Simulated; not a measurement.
The mendelevium ion Md2+ inside a hard spherical wall (all orbitals vanish at R), configuration held at [Rn] 5f13 and not refilled when levels cross. Method: scalar-relativistic Kohn-Sham, PBE, spin-polarised, spherical densities, finite nucleus; open shells are filled with parallel spins first (spin-orbit coupling, left out, can overturn this in heavy ions); Fermi nuclear charge, rms radius 5.89 fm (estimated from 0.836 A^(1/3) + 0.57 fm); computed with a radial shooting solver on a logarithmic mesh with Libxc functionals. Eigenvalues in eV for spin up, with the zero of energy where the potential of the charges vanishes at infinity; a dash marks a level that is unbound or too diffuse for the functional's potential to be trusted. A positive occupied level is held by the wall or, in an anion where self-interaction has pushed it up, behind a barrier. The pressure on the wall is -dE/dV.

R (bohr),E (hartree),kinetic (hartree),e(5d),e(6s),e(6p),e(5f),"e(7s, empty)","e(6d, empty)",pressure (GPa)
free,-35607.6984,43749.035,-156.75,-76.963,-40.382,-20.618,-15.953,-13.025,0
20,-35607.6984,43749.035,-156.75,-76.963,-40.382,-20.618,-15.953,-13.025,< 0.0001
15,-35607.6984,43749.035,-156.75,-76.963,-40.382,-20.618,-15.953,-13.025,< 0.0001
12,-35607.6984,43749.035,-156.75,-76.963,-40.382,-20.618,-15.953,-13.025,< 0.0001
8,-35607.6984,43749.035,-156.75,-76.963,-40.382,-20.618,-15.935,-13.013,0.000428
6,-35607.6980,43749.039,-156.73,-76.940,-40.362,-20.592,-15.562,-12.816,0.0662
4,-35607.6470,43749.476,-155.57,-75.992,-39.483,-19.523,-9.353,-9.840,18.6
3.5,-35607.5181,43750.432,-153.79,-74.566,-38.029,-17.877,-2.377,-6.512,87.2
3,-35607.0458,43753.492,-149.41,-71.101,-34.143,-13.813,13.106,0.915,442
2,-35597.5091,43800.334,-112.59,-37.141,10.421,22.384,148.60,68.982,17600

Run times: 10 timed runs behind this took 0.22 to 0.29 s of wall time each (median 0.27 s), on one thread (processor not recorded).
